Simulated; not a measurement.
Th23+, 67 electrons, occupied as [Kr] 4d10 4f14 5s2 5p5.

Calculated with a radial shooting solver on a logarithmic mesh with Libxc functionals: non-relativistic Kohn-Sham, LB94 model potential, spin-polarised, spherical densities, point nucleus; open shells are filled with parallel spins first (spin-orbit coupling, left out, can overturn this in heavy ions); relativity is left out, which matters for an element this heavy.

Energy parts (hartree):
| part | energy |
|---|---|
| kinetic | 24198.8233 |
| electron-nucleus | -56025.4089 |
| Hartree | 8060.7234 |
(The LB94 potential has no energy functional, so no total or exchange-correlation energy is given.)

Orbitals (lengths in bohr, moments of r in powers of bohr; <r^-3> diverges for s and p1/2; r(90%) holds 90 % of the orbital's charge):
| orbital | occ. | eigenvalue (hartree) | <r^2> | <r> | r(90%) | <r^-3> |
|---|---|---|---|---|---|---|
| 1s up | 1 | -3555.435 | 0.0003766 | 0.01679 | 0.0298 | - |
| 1s down | 1 | -3555.435 | 0.0003766 | 0.01679 | 0.0298 | - |
| 2s up | 1 | -631.0512 | 0.005789 | 0.07031 | 0.108 | - |
| 2s down | 1 | -631.0462 | 0.005789 | 0.07031 | 0.108 | - |
| 2p up | 3 | -611.0504 | 0.004250 | 0.05928 | 0.0955 | 26380 |
| 2p down | 3 | -611.0415 | 0.004250 | 0.05928 | 0.0955 | 26380 |
| 3s up | 1 | -172.8493 | 0.03493 | 0.1752 | 0.255 | - |
| 3s down | 1 | -172.8433 | 0.03493 | 0.1752 | 0.255 | - |
| 3p up | 3 | -163.0416 | 0.03189 | 0.1662 | 0.247 | 5950 |
| 3p down | 3 | -163.0348 | 0.03189 | 0.1662 | 0.247 | 5949 |
| 3d up | 5 | -144.6874 | 0.02416 | 0.1441 | 0.222 | 1081 |
| 3d down | 5 | -144.6819 | 0.02416 | 0.1441 | 0.222 | 1081 |
| 4s up | 1 | -57.49921 | 0.1576 | 0.3747 | 0.532 | - |
| 4s down | 1 | -57.49558 | 0.1577 | 0.3748 | 0.533 | - |
| 4p up | 3 | -52.99167 | 0.1582 | 0.3741 | 0.537 | 1522 |
| 4p down | 3 | -52.98856 | 0.1583 | 0.3742 | 0.538 | 1521 |
| 4d up | 5 | -44.59979 | 0.1570 | 0.3701 | 0.545 | 254.7 |
| 4d down | 5 | -44.59804 | 0.1571 | 0.3702 | 0.545 | 254.5 |
| 4f up | 7 | -33.02339 | 0.1471 | 0.3557 | 0.547 | 65.48 |
| 4f down | 7 | -33.02187 | 0.1472 | 0.3558 | 0.548 | 65.45 |
| 5s up | 1 | -26.08881 | 0.5893 | 0.7281 | 1.01 | - |
| 5s down | 1 | -26.07155 | 0.5878 | 0.7270 | 1.01 | - |
| 5p up | 3 | -24.22214 | 0.6228 | 0.7474 | 1.05 | 447.0 |
| 5p down | 2 | -24.20185 | 0.6212 | 0.7463 | 1.05 | 449.9 |

The highest occupied level is 5p down at -658.57 eV. The electron density at the nucleus is 5.26e+05 e/bohr^3. The density falls to 0.001 e/bohr^3 at r = 1.66 bohr. Summed over all electrons, <r^2> = 9.723 bohr^2, which gives a Langevin (diamagnetic) susceptibility term of -7.7 x 10^-6 cm^3/mol. The spin density at the nucleus is -1.259 e/bohr^3 (1s -0.606, 2s 0.595, 3s 0.417, 4s 1.111, 5s -2.777). Spin moment in Bohr magnetons: 1. For comparison, the ionisation energy in NIST's Atomic Spectra Database is 680 eV (theoretical). In exact Kohn-Sham theory the highest level is minus the ionisation energy, but local and semilocal functionals leave it too shallow, through self-interaction and a potential that decays too fast; potentials with the right tail come closer.

The calculation behind this took 0.21 s of wall time on one thread (processor not recorded).
